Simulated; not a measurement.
Basis-set extrapolation for CH6BClSSi, SMILES `S[SiH2]BCCl` (PBE0-D4/def2-TZVP geometry, frozen core). Multiplicity 1, RHF reference.

|  | def2-TZVPP | def2-QZVPP |
| --- | --- | --- |
| HF | -1212.070025 | -1212.105649 |
| MP2 correlation | -0.770872 | -0.833228 |
| CCSD(T) correlation | -0.877366 | not run |

Energies in hartree. Use E(X) = E(∞) + A·exp(−7.88·√X) for Hartree–Fock and E(X) = E(∞) + B·X^(−2.97) for correlation, with X = 3 and 4, and add CCSD(T) minus MP2 of the smaller set to the MP2 limit.

**Question.** What is the CCSD(T) energy at the basis-set limit?

**Answer.** HF limit: -1212.105649 + (-0.035624) × 0.13774 = -1212.11056. MP2 limit: -0.833228 + (-0.062356) × 0.74074 = -0.87942. Higher-order term: -0.877366 − (-0.770872) = -0.10649. Total: -1213.09647 hartree, 391.4 kJ/mol below CCSD(T)/def2-TZVPP.

Wall times of runs on this molecule (11 atoms): PBE0-D4/def2-TZVPP single point, 4.4 s; CCSD(T)/def2-TZVPP single point, 3.3 min. They ran on 4 threads of Arm Neoverse V1. The hosts were shared, so the times are rough. The program was a development build.
